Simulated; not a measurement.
# Energy profile

The step: C₃H₁₀Si (C[SiH](C)C) → C₂H₆Si (C[Si]C) + CH₄; bonds formed: C2–H3; bonds broken: Si1–C2, Si1–H3 (atoms numbered as in the saddle structure below).

```
14
angstrom
Si -0.6224 -0.2198 0.0720
C 0.8458 -1.6252 -0.3806
H 0.9472 -0.1208 -0.1753
C -0.2743 0.6008 1.7630
C -0.7926 1.0570 -1.3405
H 0.4354 -2.0556 -1.2919
H 1.9191 -1.4693 -0.5331
H 0.7212 -2.3179 0.4494
H -1.2186 0.7630 2.2876
H 0.2481 1.5566 1.6934
H 0.3228 -0.0739 2.3826
H -0.4459 0.6151 -2.2786
H -1.8471 1.3079 -1.4772
H -0.2387 1.9820 -1.1708
```

Electronic energies by CCSD(T) at an estimated basis limit (MP2 extrapolated from triple and quadruple zeta, plus CCSD(T) − MP2 in triple zeta), on PBE0-D4/def2-TZVP structures; C3H10Si, singlet; no counterpoise correction. Program: an electronic-structure code. Basis: def2-TZVPP and def2-QZVPP. Cores are frozen in the correlated methods. Extrapolation: Hartree–Fock as exp(−7.88 √X), correlation as X^−2.97.

Question: Give the profile in kJ/mol, counted from the start structure. (An estimate is asked for; the value comes from the calculation.)

Answer: Computed:
```
                                                                                                                              point  kJ/mol
                                                                                                                    start structure     0.0
                                                                                                                             saddle   391.2
                                                                                                                      end structure   219.5
separated: C2H6Si (linked as [CH3][Si][CH3]; Si1, C4, C5, H9, H10, H11, H12, H13, H14; singlet) + CH4 (C2, H3, H6, H7, H8; singlet)   225.6
```

No T1 diagnostic of these runs exceeds 0.016. The restricted Hartree–Fock reference is unstable towards an unrestricted one at one or more of these structures. The end structure is not quite a true minimum (one mode of 68i cm⁻¹).

Losses and insertions of silylenes and their heavier kin drive the gas-phase chemistry of silicon and germanium vapour deposition.

For scale, one of the runs: CCSD(T)/def2-TZVPP, 275 basis functions, launched by `dft run in.yaml --threads 4 --pin off --events-out ev --progress --plain --max-ram 9574MiB`. Hardware: 4 CPU threads of an Arm Neoverse V1, shared host. Wall time 2.8 min; peak host memory 7.4 GiB.
